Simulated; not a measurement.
All-electron atom: Rh4+ in [Ar] 3d10 4s1.5 4p6 4d5 5d0.5 (fractional occupations, a model configuration). Method: Dirac Kohn-Sham, PBE, spin-unpolarised, spherical densities, finite nucleus; open shells fill j = l - 1/2 first; Fermi nuclear charge, rms radius 4.4945 fm; computed with a radial shooting solver on a logarithmic mesh with Libxc functionals.

X-ray form factor f0, the Fourier transform of the density (f0(0) = 41):

sin(theta)/lambda (1/angstrom),f0 (electrons)
0.05,40.501
0.1,39.161
0.15,37.293
0.2,35.150
0.25,32.890
0.3,30.639
0.4,26.551
0.5,23.313
0.6,20.860
0.8,17.302
1,14.415
1.25,11.288
1.5,8.897
2,6.281

Time and hardware: the run behind this took 0.19 s (wall time) on one thread (processor not recorded).
